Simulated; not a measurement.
Values are calculated unless marked as measured or tabulated.
Eu V, configuration [Xe] 4f5 (the NIST ground configuration). Level of theory: scalar-relativistic Kohn-Sham, LDA (Slater exchange, Perdew-Zunger correlation), spin-polarised, spherical densities, finite nucleus; open shells are filled with parallel spins first (spin-orbit coupling, left out, can overturn this in heavy ions); Fermi nuclear charge, rms radius 5.1115 fm (a radial shooting solver on a logarithmic mesh with Libxc functionals).

Local quantities along the radius. ELF = 1/(1 + alpha^2) is the electron localisation function; alpha = (tau - tau_W)/tau_unif compares the Pauli kinetic energy density with that of the uniform gas (summed over spins). tau is taken from the large components.

r (bohr),ELF,alpha
0.001384,0.999,0.02478
0.001831,0.999,0.02630
0.002403,0.999,0.02882
0.003179,0.999,0.03306
0.004173,0.998,0.03978
0.005521,0.997,0.05141
0.007247,0.995,0.07146
0.009589,0.988,0.1110
0.01259,0.965,0.1915
0.01665,0.875,0.3787
0.02186,0.626,0.7735
0.02892,0.360,1.333
0.03827,0.368,1.310
0.05023,0.599,0.8189
0.06646,0.744,0.5873
0.08724,0.633,0.7621
0.1154,0.357,1.341
0.1515,0.459,1.087
0.2005,0.728,0.6118
0.2631,0.638,0.7528
0.3482,0.225,1.858
0.457,0.536,0.9303
0.6046,0.730,0.6076
0.7936,0.482,1.037
1.05,0.330,1.425
1.389,0.639,0.7508
1.824,0.700,0.6542
2.413,0.372,1.299
3.167,0.038,5.055
4.191,0.000,45.22

On this mesh the ELF has minima near r = 0.033, 0.13, 0.35, 1.1 bohr, which separate the shells, and maxima near 0.066 (0.74), 0.23 (0.74), 0.60 (0.73), 1.6 (0.72).

Timing: the calculation behind this took 0.31 s of wall time on one thread of Intel Xeon Platinum 8259CL. The host was shared with other jobs.
